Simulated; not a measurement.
`COB(Br)C(C)C` and `COB(S)Br` differ in one atom or group.

PBE0-D4/def2-TZVP geometries, multiplicity 1. Each molecule was computed in one conformer, which needn't be the lowest.

Scalar relativity is left out up to krypton.

```csv
property,`COB(Br)C(C)C`
size of the dipole moment (B3LYP/def2-TZVPP) / D,3.27
HOMO energy (PBE0/def2-TZVPP) / eV,-7.87
HOMO–LUMO gap (PBE0/def2-TZVPP) / eV,7.82
HOMO energy (ωB97M-V/def2-TZVPP) / eV,-10.12
HOMO energy (B3LYP/def2-TZVPP) / eV,-7.60
HOMO–LUMO gap (ωB97M-V/def2-TZVPP) / eV,12.02
```

What does the change do to each property? (Estimate.)

The calculation gave: 
```json
{"property": "size of the dipole moment (B3LYP/def2-TZVPP) / D", "`COB(S)Br`": "2.01", "shift": "-1.26"}
{"property": "HOMO energy (PBE0/def2-TZVPP) / eV", "`COB(S)Br`": "-7.94", "shift": "-0.07"}
{"property": "HOMO–LUMO gap (PBE0/def2-TZVPP) / eV", "`COB(S)Br`": "7.75", "shift": "-0.07"}
{"property": "HOMO energy (ωB97M-V/def2-TZVPP) / eV", "`COB(S)Br`": "-10.11", "shift": "0.01"}
{"property": "HOMO energy (B3LYP/def2-TZVPP) / eV", "`COB(S)Br`": "-7.68", "shift": "-0.08"}
{"property": "HOMO–LUMO gap (ωB97M-V/def2-TZVPP) / eV", "`COB(S)Br`": "11.96", "shift": "-0.06"}
```

With PBE0 the HOMO falls by 0.07 eV and the LUMO falls by 0.15 eV, so the gap narrows by about 0.08 eV. PBE moves the HOMO by -0.12 eV and ωB97M-V by 0.01 eV. Dipoles are sizes alone; their direction can turn.

B3LYP here is the variant with VWN-RPA as its local correlation; programs differ in this.

Spin–orbit coupling is left out; it splits and shifts lone-pair levels of the heavy atoms by tenths of an eV.

Positive LUMOs are unbound, so they and the gaps depend on the basis.

Wall times of runs on species here (9 to 17 atoms): PBE0-D4/def2-TZVPP single point (2 runs), 3.6 to 7.5 s each on 2 to 4 threads, plus one NVIDIA H100 GPU for one of the runs; PBE0-D4/def2-TZVP vibrational analysis, 3 min on 4 threads. The processor wasn't recorded. Some GPUs were shared, so the times are rough. The program was a development build.
